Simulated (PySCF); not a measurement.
# TDDFT excited states: C8H18N2Si

Si(vinyl)2(NHEt)2, C₈H₁₈N₂Si.
InChI=1S/C8H18N2Si/c1-5-9-11(7-3,8-4)10-6-2/h7-10H,3-6H2,1-2H3

The calculation used TDDFT CAM-B3LYP/def2-SVPD, vertical, gas phase, core orbitals frozen in the response (PySCF). Isolated species at its PBE0-D3(BJ)/def2-SVP geometry (one conformer only).

```tsv
state	E (eV)	λ (nm)	ν̃ (cm⁻¹)	f	main configurations (H = HOMO, L = LUMO)
S1	5.37	230.7	43350	0.0084	H-1→L (85%)
S2	5.41	229.3	43610	0.044	H→L (92%)
S3	6.13	202.2	49450	0.014	H-1→L+1 (78%)
S4	6.17	200.9	49780	0.0001	H→L+1 (54%), H→L+2 (21%)
S5	6.20	199.9	50030	0.0042	H→L+2 (42%), H→L+1 (32%), H→L+5 (10%)
S6	6.39	193.9	51570	0.026	H-1→L+2 (58%), H→L+3 (15%), H-1→L+5 (10%)
S7	6.59	188.2	53140	0.0014	H-2→L (62%), H-4→L (11%), H→L+1 (10%)
S8	6.83	181.6	55070	0.451	H-3→L (82%), H-2→L+1 (10%)
S9	7.10	174.6	57260	0.0050	H-5→L (21%), H-2→L+1 (16%), H-1→L+1 (14%)
S10	7.17	172.9	57840	0.0002	H→L+5 (27%), H-1→L+3 (23%), H→L+7 (9%)
```

Triplets (Tamm–Dancoff): T1 4.06 eV, H-3→L (32%), H-2→L+1 (17%), H-3→L+1 (11%); T2 4.07 eV, H-2→L (28%), H-3→L+1 (22%), H-3→L (11%); T3 5.10 eV, H-1→L (64%), H-2→L (20%); T4 5.24 eV, H→L (74%).

The lowest singlet comes at 231 nm (519 kJ/mol) in the ultraviolet; it is weak; its leading configuration is HOMO-1→LUMO (85%). The most intense listed level is S8 at 6.83 eV (182 nm, f = 0.451), 1.45 eV above S1. Löwdin shares by element: HOMO nitrogen 59%, carbon 10% or more (atoms not listed hold the other 31%); LUMO carbon 64% or more (atoms not listed hold the other 36%). Weighted by f, the mean energy of these states is 6.65 eV. Orbital energies (eV): HOMO-3 -9.16, HOMO-2 -9.13, HOMO-1 -8.01, HOMO -7.83, LUMO 0.42, LUMO+1 1.12, LUMO+2 1.32. Of the 10 states listed, 4 reach f = 0.01 and 2 stay under 0.0005. The window holds the lowest 10 singlets.

The TDDFT CAM-B3LYP/def2-SVPD run behind this (29 atoms in its input) took 2.1 min of wall time on 2 threads of Intel Xeon at 2.6 GHz, with a peak memory of 2.7 GiB. The host was shared with other jobs, which can slow a run.
